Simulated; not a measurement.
Results of a calculation; reference values are marked as such.
The rhodium ion Rh9+, configuration [Kr].

Code: a radial shooting solver on a logarithmic mesh with Libxc functionals. Model: Dirac Kohn-Sham, PBEsol, spin-unpolarised, spherical densities, finite nucleus; Fermi nuclear charge, rms radius 4.4945 fm.

Energy parts (eV):
total: -129544.412
kinetic: 135083.517
electron-nucleus: -307704.683
Hartree: 46637.083
exchange-correlation: -3560.329

Orbitals (lengths in bohr, moments of r in powers of bohr; <r^-3> diverges for s and p1/2; r(90%) holds 90 % of the orbital's charge):
orbital,occ.,eigenvalue (eV),<r^2>,r(90%),<r^-3>,<r^4>
1s1/2,2,-23178.06,0.001439,0.0585,-,5.375e-06
2s1/2,2,-3503.632,0.02369,0.219,-,0.0009684
2p1/2,2,-3256.930,0.01778,0.197,-,0.0006353
2p3/2,4,-3112.461,0.01911,0.204,3019,0.0007233
3s1/2,2,-759.5376,0.1740,0.575,-,0.04651
3p1/2,2,-663.0925,0.1698,0.576,-,0.04661
3p3/2,4,-638.0594,0.1792,0.592,531.1,0.05172
3d3/2,4,-467.5669,0.1601,0.581,80.48,0.04827
3d5/2,6,-462.6009,0.1630,0.586,76.17,0.04988
4s1/2,2,-232.9327,0.9560,1.32,-,1.313
4p1/2,2,-201.3095,1.055,1.40,-,1.631
4p3/2,4,-196.4432,1.100,1.43,104.1,1.769

The highest occupied level is 4p3/2 at -196.44 eV. For comparison, the ionisation energy in NIST's Atomic Spectra Database is 207.51 eV (semi-empirical). In exact Kohn-Sham theory the highest level is minus the ionisation energy, but local and semilocal functionals leave it too shallow, through self-interaction and a potential that decays too fast; potentials with the right tail come closer. The electron density at the nucleus is 1.209e+05 e/bohr^3. Summed over all electrons, <r^2> = 11.61 bohr^2, which gives a Langevin (diamagnetic) susceptibility term of -9.19 x 10^-6 cm^3/mol.

Timing: the run behind this took 0.1 s of wall time on one thread (processor not recorded).
